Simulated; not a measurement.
Values are calculated unless marked as measured or tabulated.
Species: C III. Configuration: [He] 2s2.

Level of theory: non-relativistic Kohn-Sham, BLYP, spin-polarised, spherical densities, point nucleus (a radial shooting solver on a logarithmic mesh with Libxc functionals).

Energy parts (eV):
total: -993.605
kinetic: 991.249
electron-nucleus: -2192.397
Hartree: 327.690
exchange-correlation: -120.147

Orbitals (lengths in bohr, moments of r in powers of bohr; <r^-3> diverges for s and p1/2; r(max) is where P^2 peaks; r(90%) holds 90 % of the orbital's charge):
orbital  occ.  eigenvalue (eV)  r(90%)    <r^4>  <r^-3>  r(max)
1s          2        -309.0839   0.485  0.02577       -  0.1740
2s          2         -40.2825    2.12    8.470       -   1.120
2p          0         -31.8198    2.17    9.268   2.918   1.010

The highest occupied level is 2s at -40.283 eV. The electron density at the nucleus is 131 e/bohr^3. For comparison, the ionisation energy in NIST's Atomic Spectra Database is 47.888 eV (measured). In exact Kohn-Sham theory the highest level is minus the ionisation energy, but local and semilocal functionals leave it too shallow, through self-interaction and a potential that decays too fast; potentials with the right tail come closer. The density falls to 0.001 e/bohr^3 at r = 2.80 bohr. Virial ratio -V/T = 2.00238. Summed over all electrons, <r^2> = 4.584 bohr^2, which gives a Langevin (diamagnetic) susceptibility term of -3.63 x 10^-6 cm^3/mol.

The calculation behind this took 0.06 s of wall time on one thread (processor not recorded).
